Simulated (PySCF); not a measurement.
**Finite-field polarisability of Se²⁺ (selenium, charge +2)**

[Ar] 3d10 4s2 4p2, high-spin 3P determinant. Computed with PySCF 2.14 in aug-cc-pVDZ-DK, with the spin-free X2C one-electron Hamiltonian (Gaussian nucleus). Frozen: [Ar] 3d10. Energy changes in a uniform field (μhartree):

```tsv
axis	F (au)	HF	MP2	CCSD	CCSD(T)
x	0.0046	-102.170	-99.041	-97.687	-97.728
x	0.0092	-408.691	-396.175	-390.759	-390.925
y	0.0046	-102.130	-99.576	-98.320	-98.355
y	0.0092	-408.570	-398.357	-393.335	-393.474
```

By symmetry the remaining axis equals y.

Task: Derive α along x at CCSD(T) from the two fields.

Result: With ΔE = −αF²/2 − γF⁴/24, α = −(16 ΔE(F) − ΔE(2F))/(6F²) = 9.237 bohr³.

Task: And the mean polarisability at each level?

Result: The components xx, yy, zz at CCSD(T) are 9.237, 9.296, 9.296, the third axis being equal by symmetry to one of the two computed. Means: HF 9.654, MP2 9.394, CCSD 9.273, CCSD(T) 9.276 bohr³.

A double-zeta set is small for polarisabilities.
